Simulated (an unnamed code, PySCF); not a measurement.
C4H14OSi2, charge +1, doublet, geometry from GFN2-xTB (a state made from the parent by changing its charge; the spin is typed, not shown lowest), with bond 9-1 at 1.4 times its length. Base run: CASSCF(5,7)/STO-3G run with PySCF.

Input for PySCF:
```python
from pyscf import gto, scf, mcscf
import numpy

mol = gto.Mole()
mol.atom = '''
    C     2.319356    1.466138   -0.090982
    Si    1.599263   -0.204157    0.535675
    C     2.174338   -1.482629   -0.781867
    O    -0.017608   -0.091365    0.393649
    Si   -1.642604   -0.020724    0.433236
    C    -2.129007    1.717838   -0.231545
    C    -2.274025   -1.230929   -0.922430
    H     1.999209    1.678064   -1.106474
    H     1.840564    2.579660    0.824306
    H     3.402295    1.428014   -0.063066
    H     1.891732   -0.542914    1.920132
    H     1.745668   -2.449707   -0.541026
    H     3.255261   -1.561752   -0.763557
    H     1.858074   -1.191739   -1.778858
    H    -2.057930   -0.319431    1.795327
    H    -1.723747    1.888718   -1.224114
    H    -3.208941    1.802095   -0.271973
    H    -1.741385    2.471927    0.445287
    H    -1.973079   -2.239290   -0.658533
    H    -1.864882   -0.981084   -1.896498
    H    -3.355975   -1.187671   -0.972464
'''
mol.basis = 'sto-3g'
mol.charge = 1
mol.spin = 1
mol.verbose = 3
mol.build()

mf = scf.ROHF(mol)
mf.kernel()
mc = mcscf.CASSCF(mf, 7, 5)
mc.fix_spin_(ss=0.75)
mc.kernel()
occ = numpy.linalg.eigvalsh(mc.fcisolver.make_rdm1(mc.ci, mc.ncas, mc.nelecas))[::-1]
ss = mc.fcisolver.spin_square(mc.ci, mc.ncas, mc.nelecas)[0]
print('natural occupations', occ.round(4), ' <S^2>', round(ss, 4))
```

Programs used: unnamed code, PySCF; a row that names a program was run with it.

The base run was repeated with changes; each row names its change, and settings that it needs were set with it.

```csv
change,ΔE vs base (kcal/mol),natural occupations,<S^2> of the state,outcome
base,0.000,1.97 1.92 1.00 0.08 0.03 0.00 0.00,0.75,converged
state_average = 2 states,?,-,-,converged
"active space = 7 electrons, 8 orbitals",-9.10,1.97 1.97 1.92 1.00 0.08 0.03 0.02 0.00,0.75,converged
orbitals = fixed (CASCI),?,?,0.75,converged
solver = newton,?,?,0.75,converged
"active space = 9 electrons, 8 orbitals",-,-,-,not converged
code = unnamed,0.026,-,-,converged
"code = unnamed; correction = SC-NEVPT2, all electrons",-180.5,-,-,converged
correction = SC-NEVPT2,-179.9,1.97 1.92 1.00 0.08 0.03 0.00 0.00,0.75,converged
"active space = 9 electrons, 9 orbitals",-18.60,1.98 1.97 1.97 1.92 1.00 0.08 0.03 0.03 0.02,0.75,converged
conv_tol = 1e-5,0.010,1.97 1.92 1.00 0.08 0.03 0.00 0.00,0.75,converged
```

Problem. Complete the blanks.

Solution. 
- state_average = 2 states, ΔE vs base (kcal/mol): 12.45
- orbitals = fixed (CASCI), ΔE vs base (kcal/mol): 27.20
- orbitals = fixed (CASCI), natural occupations: 2.00 1.97 1.00 0.03 0.00 0.00 0.00
- solver = newton, ΔE vs base (kcal/mol): 3.19
- solver = newton, natural occupations: 1.97 1.92 1.00 0.08 0.02 0.00 0.00

Active orbitals are taken around the Fermi level unless the row says otherwise; CASSCF can end in different local minima, and two programs can end on different orbitals. State-averaged rows give the lowest state.

Open shells are given as the SCF converged; they aren't shown to be the lowest states, and a large step between rows can be another state.

The unnamed code warned in this series: other orbitals give a lower active-space energy.
